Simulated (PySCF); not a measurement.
Mg(F)(SH) (FHMgS), SMILES [F][Mg][SH]. Heavy atoms are numbered as in [Mg:1]([F:2])[SH:3]. Hydrogens are named by the atom that carries them.

The structure is a stationary point at B3LYP-D3(BJ)/def2-TZVP. The values are those of a single conformer.

Method: PySCF with PBE/def2-TZVPD.

ESP charges are fitted to the potential on shells at 1.4 to 2.0 van der Waals radii. Atomic charges (e), one atom of each kind:

| atom | IAO | ESP fit | meta-Löwdin |
|---|---|---|---|
| Mg1 | 1.59 | 0.92 | 1.51 |
| F2 | -0.88 | -0.55 | -0.85 |
| S3 (SH) | -0.81 | -0.49 | -0.76 |
| H on S3 | 0.10 | 0.12 | 0.10 |
